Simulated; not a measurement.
Trial structure: [F5OSi2]+, multiplicity 3.

```xyz
8

F      2.5137    -1.3989     0.0247
Si     1.6987    -0.0549    -0.2256
F      2.5733     1.0904    -0.7520
O      0.1983    -0.0308    -0.0695
Si    -1.4524     0.0688     0.2374
F     -1.5855     1.1431     1.3752
F     -1.8991    -1.3697     0.5711
F     -2.0470     0.5520    -1.1614
```
Charge +1, spin multiplicity 3.

Task: Does this structure survive relaxation with PBE0/def2-TZVP, unrestricted, and what comes out?

Result: After 37 energy evaluations the energy has fallen by 306.7 kJ/mol and the intended bonds are there. The end point (C1): very flat minimum (lowest mode 19 cm⁻¹; its symmetry is not resolved).

Final geometry:
Distances (Å): F1–Si2 1.552, Si2–F3 1.560, Si2–O4 1.823, O4–Si5 1.754, Si5–F6 1.541, Si5–F7 1.544, Si5–F8 1.536; angles (°): F1–Si2–F3 116.0, F1–Si2–O4 100.2, F3–Si2–O4 93.7, Si2–O4–Si5 149.4, O4–Si5–F6 105.3, O4–Si5–F7 97.6, O4–Si5–F8 105.3, F6–Si5–F7 115.4, F6–Si5–F8 114.2, F7–Si5–F8 116.2.

At this level the state lies 405.9 kJ/mol above the end found at multiplicity 1. At the end point <S²> = 2.00. Bonds are judged by distance (1.2 times the sum of covalent radii, 1.32 for bridging hydrogen, 1.5 where pieces are held stiffly; atoms across a flat four-ring of two O, N, S or halogen bridges, and doubly bridged s-block atoms, are not joined).
